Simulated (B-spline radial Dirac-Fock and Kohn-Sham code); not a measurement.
# Scattering functions of Pu¹⁸⁺

System: the Pu¹⁸⁺ ion in the configuration 1s2 2s2 2p6 3s2 3p6 3d10 4s2 4p6 4d10 4f14 5s2 5p6 5d8.

Input of the calculation (task.json; shells as n, l, electrons):

```json
{"items": [{
  "Z": 94,
  "q": 18,
  "cfg": [[1, 0, 2], [2, 0, 2], [2, 1, 6], [3, 0, 2], [3, 1, 6], [3, 2, 10], [4, 0, 2], [4, 1, 6], [4, 2, 10], [4, 3, 14], [5, 0, 2], [5, 1, 6], [5, 2, 8]],
  "A": 244,
  "rrms": 5.8948,
  "do": ["scatter"],
  "s": [0.0, 0.05, 0.1, 0.15, 0.2, 0.25, 0.3, 0.35, 0.4, 0.45, 0.5, 0.6, 0.7, 0.8, 0.9, 1.0, 1.1, 1.2, 1.4, 1.6, 1.8, 2.0, 2.5, 3.0, 3.5, 4.0, 5.0, 6.0],
  "pz": [0, 0.1, 0.2, 0.3, 0.4, 0.5, 0.6, 0.8, 1.0, 1.2, 1.4, 1.6, 1.8, 2.0, 2.5, 3.0, 4.0, 5.0, 7.0, 10.0, 15.0, 20.0, 30.0, 40.0, 60.0, 100.0],
  "hv_scatter": [2000, 8047.8, 10000, 20000, 50000, 200000, 500000, 1000000]
}]}
```

Run with: `python xray_run.py task.json out`

Calculated with a B-spline atomic structure program, using configuration-average Dirac-Fock orbitals. f₀ is the Fourier transform of the spherical electron density, S the Waller-Hartree incoherent function, and s = sin θ/λ. The electron scattering factor follows from the Mott-Bethe formula f_e = 0.023934 Å⁻¹·(Z − f₀)/s².

```
s (Å⁻¹)      f₀       S  f_e (Å)
      0  76.000   0.000        –
   0.05  75.739   0.217  174.820
    0.1  74.969   0.850   45.550
   0.15  73.720   1.848   21.573
    0.2  72.044   3.135   13.138
   0.25  70.005   4.628    9.189
    0.3  67.679   6.247    7.000
   0.35  65.144   7.924    5.638
    0.4  62.478   9.612    4.715
   0.45  59.755  11.284    4.048
    0.5  57.038  12.925    3.539
    0.6  51.820  16.108    2.804
    0.7  47.103  19.170    2.291
    0.8  42.986  22.103    1.908
    0.9  39.443  24.867    1.612
      1  36.382  27.420    1.379
    1.1  33.694  29.740    1.193
    1.2  31.285  31.837    1.042
    1.4  27.073  35.487    0.817
    1.6  23.516  38.652    0.659
    1.8  20.593  41.519    0.542
      2  18.294  44.171    0.453
    2.5  14.684  50.010    0.304
      3  12.600  54.686    0.216
    3.5  10.846  58.202    0.162
      4   9.190  60.834    0.127
      5   6.650  64.559    0.084
      6   5.299  67.144    0.059
```

f₀ starts at the number of electrons, 76, and has fallen to half at s ≈ 0.95 Å⁻¹. The sum of ⟨r²⟩ over the electrons is 14.19 bohr². For an ion f_e diverges as s goes to zero, because of the net charge.
